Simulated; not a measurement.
Geometry (Å), basis def2-TZVPD:
```xyz
4

V     -0.05181     0.01087    -0.03128
O     -1.23871    -1.12011    -0.12893
O     -0.29709     1.44233    -0.79818
F      1.49756    -0.31420     0.90402
```

Output of a run of the program:

```
Functional definition: revPBE
integrals: 0.08 GiB planned
1018 factors; their error is unknown
mean field: 0.75 GiB planned
mean field evaluation 1: about -32495.5591 eV, gradient 4.7e1 eV
mean field evaluation 2: about -32049.1386 eV, gradient 3.5e2 eV
mean field evaluation 4: about -32501.2376 eV, gradient 2.5e1 eV
mean field evaluation 8: about -32503.0370 eV, gradient 2.0e-1 eV
mean field evaluation 16: about -32503.0303 eV, gradient 1.4e-3 eV
mean field evaluation 32: about -32502.5906 eV, gradient 1.8e0 eV
mean field -32503.03033121 eV, -1194.4643333266 hartree, gradient 6.7e-5 eV, S^2 0.758736; 3 other end points of the search recorded, 0 dependent functions left out
the calculation of the forces begins
reference -32503.03038787 eV, -1194.4643354088 hartree; 25, 24 occupied and 143, 144 virtual orbitals, 1018 factors
Total energy: -32503.03038787 eV, -1194.4643354088 hartree
Atom 0 at    -0.051811     0.010870    -0.031276 Å, force     0.474951    -0.099648     0.286710 eV/Å
Atom 1 at    -1.238710    -1.120110    -0.128926 Å, force    -0.533644    -0.386975    -0.098401 eV/Å
Atom 2 at    -0.297087     1.442332    -0.798179 Å, force    -0.193201     0.539473    -0.340369 eV/Å
Atom 3 at     1.497560    -0.314199     0.904022 Å, force     0.251894    -0.052849     0.152059 eV/Å
Dipole moment:     0.296754    -0.062261     0.179139 e Å
```

**Question.** Write an input that produces this run.

**Answer.** Several could match; the one computed here: 
Input:
```yaml
crystal:
  periodic: [false, false, false]
  atoms:
    - {symbol: V, position_ang: [-0.05181112, 0.01087036, -0.03127646]}
    - {symbol: O, position_ang: [-1.23871024, -1.12010977, -0.12892581]}
    - {symbol: O, position_ang: [-0.29708743, 1.44233169, -0.79817867]}
    - {symbol: F, position_ang: [1.49755967, -0.31419930, 0.90402161]}
basis:
  gaussian:
    orbitals: def2-TZVPD
hamiltonian:
  xc: {name: revPBE}
total_charge: -1
magnetization: {spin_polarized: true, initial_magnetization: 1}
output: {forces: true}
```
